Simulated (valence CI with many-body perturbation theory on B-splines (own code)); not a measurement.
**Which ion has this spectrum?**

A relativistic CI+MBPT calculation for an atom or ion with 66 electrons gives these levels (cm⁻¹):

```tsv
J	Parity	E	g
2	even	0	1.34
0	even	57271	
2	odd	1193512	1.05
0	odd	1210499	
1	odd	1217016	1.11
3	odd	1219321	1.09
1	even	1446356	1.50
4	odd	1453693	1.25
2	even	1472965	1.16
2	odd	1481261	1.24
3	odd	1545900	1.21
1	odd	1569456	1.06
2	odd	2261225	1.49
1	odd	2340104	1.18
```

The energies are calculated, and their last digits are not significant.

(1) Which is it?
A. Bh41+
B. Sg40+
C. Db39+
D. Rf38+

Answers

(1) B. Sg40+, ground level (5s^2 5p1/2^2 5p3/2^2) J=2.

Time and hardware: the calculation behind this needed 7.7 min of wall time on one thread of Intel Xeon at 2.3 GHz. The host was shared with other jobs.
